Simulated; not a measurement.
Consider the ligand exchange at the Al–F bond: `C[O][AlH][F]` + NH₃ → `C[O][AlH][NH2]` + H–F.

Program: an electronic-structure code. Geometries: PBE0-D4/def2-TZVP. ΔE: electronic, gas phase. CCSD(T)/CBS is the MP2 limit (def2-TZVPP, def2-QZVPP) plus CCSD(T) − MP2 in def2-TZVPP, frozen cores. This one scheme is used for every species. Functionals use def2-TZVPP. One conformer a species, not always the lowest.

`C[O][AlH][F]`:

```xyz
8

C    -0.952   -0.679   -0.545
O    -0.054   -0.358    0.478
Al    1.156    0.755    0.774
F     1.535    1.881   -0.370
H    -1.980   -0.601   -0.178
H    -0.847   -0.021   -1.415
H    -0.788   -1.710   -0.875
H     1.929    0.733    2.131
```

NH₃:

Cartesian coordinates in Å:
```
N 0.040 0.087 -0.265
H 0.289 -0.888 -0.148
H 0.598 0.617 0.394
H -0.927 0.184 0.019
```

`C[O][AlH][NH2]`:

Z-matrix (Å, degrees):
```
C
O 1 1.395
H 1 1.096 2 110.3
H 1 1.098 2 112.7 3 120.6
H 1 1.096 2 110.3 3 -118.9
Al 2 1.687 1 134.7 3 -120.0
N 6 1.761 2 117.3 1 179.8
H 6 1.579 2 121.5 1 -0.3
H 7 1.007 6 125.2 2 -0.0
H 7 1.006 6 124.2 2 179.9
```

H–F:

Z-matrix (Å, degrees):
```
F
H 1 0.920
```

| level | ΔE (kcal/mol) |
| --- | --- |
| PBE0-D4 | 22.9 |
| HF/def2-TZVPP | 25.9 |

(1) What does CCSD(T)/CBS give? (Estimate.)

Largest T1 diagnostic among the species: 0.013.

## Answers

(1) The program gave: +23.5 kcal/mol. The listed levels differ from it by -0.6, 2.4 kcal/mol.

In def2-TZVPP, CCSD(T) changes the Hartree–Fock value by −2.2 kcal/mol (the triples alone add −0.3 kcal/mol) and MP2 changes it by −2.3 kcal/mol. Leaving LDA and LC-ωPBE aside and taking each functional with its dispersion term where it has one, the values, not all of them listed here, spread over 2.4 kcal/mol, from revPBE-D4 to B97M-V. LDA lies −1.9 kcal/mol from PBE without D4. At CCSD(T), def2-SVP lies +1.6 kcal/mol from the extrapolated value and def2-TZVPP +0.1 kcal/mol.

CCSD(T)/CBS has its own doubt, a few kJ/mol and more with outer-core shells, so smaller differences from it don't rank the levels.

Wall-clock times of runs on species here (2 to 10 atoms): revPBE-D4/def2-TZVPP single point (4 runs), 0.15 to 3.5 s each; PBE-D4/def2-TZVPP single point (4 runs), 0.2 to 7 s each; B97M-V/def2-TZVPP single point (4 runs), 0.45 to 17 s each; PBE0-D4/def2-TZVP relaxation (4 runs), 0.76 to 83 s each. They ran on 2 threads of AMD EPYC 7R13 (where recorded). Some hosts were shared, so the times are rough. The program was a development build.
